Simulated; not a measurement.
`CS[SiH](O)S` + H₂ → `CS[SiH2]S` + H₂O  (hydrogenolysis of the Si–O bond)

Calculated with an electronic-structure code (gas phase, PBE0-D4/def2-TZVP geometries, no zero-point term in ΔE). CCSD(T)/CBS is the MP2 limit (def2-TZVPP, def2-QZVPP) plus CCSD(T) − MP2 in def2-TZVPP, frozen cores. This one scheme is used for every species. Functionals use def2-TZVPP. B3LYP here is the variant with VWN-RPA as its local correlation; programs differ in this. Each species was taken in one conformer, which may not be the lowest.

**Question.** Is it downhill or uphill in electronic energy at CCSD(T)/CBS, and by how much? (Best estimate.)

**Answer.** The program gave: Uphill: ΔE = +0.82 eV.

**Question.** What do these levels give: B3LYP-D4, ωB97M-V, B2PLYP, PBE0, B3LYP, MP2/def2-TZVPP, SCS-MP2/def2-TZVPP, CCSD/def2-TZVPP, CCSD(T)/def2-TZVPP, HF/CBS(def2), MP2/CBS(def2), CCSD/CBS(def2)? (Best estimate.)

**Answer.** The program gave: B3LYP-D4 0.85, ωB97M-V 0.85, B2PLYP 0.83, PBE0 0.74, B3LYP 0.79, MP2/def2-TZVPP 0.88, SCS-MP2/def2-TZVPP 0.85, CCSD/def2-TZVPP 0.79, CCSD(T)/def2-TZVPP 0.82, HF/CBS(def2) 0.76, MP2/CBS(def2) 0.89, CCSD/CBS(def2) 0.79 eV.

Largest T1 diagnostic among the species: 0.011.

The D4 term adds +0.06 eV with B3LYP and +0.03 eV with PBE0; it sums over pairs of atoms, weighted by their polarisabilities, and B3LYP, whose exchange is more repulsive, gets the larger term. In def2-TZVPP, CCSD(T) changes the Hartree–Fock value by +0.07 eV (the triples alone add +0.03 eV) and MP2 changes it by +0.13 eV.

Wall-clock times of runs on species here (2 to 11 atoms): B97M-V/def2-TZVPP single point (3 runs), 0.15 to 11 s each on 2 threads; PBE0-D4/def2-TZVPP single point (4 runs), 0.05 to 4.4 s each on 2 to 4 threads; wB97M-V/def2-TZVPP single point (4 runs), 0.15 to 14 s each on 2 to 4 threads; CCSD(T)/def2-TZVPP single point (4 runs), 0.1 s to 4.8 min each on 2 to 4 threads. They ran on AMD EPYC 7B13 or Arm Neoverse V1 (where recorded). Some hosts were shared, and the program was a development build.
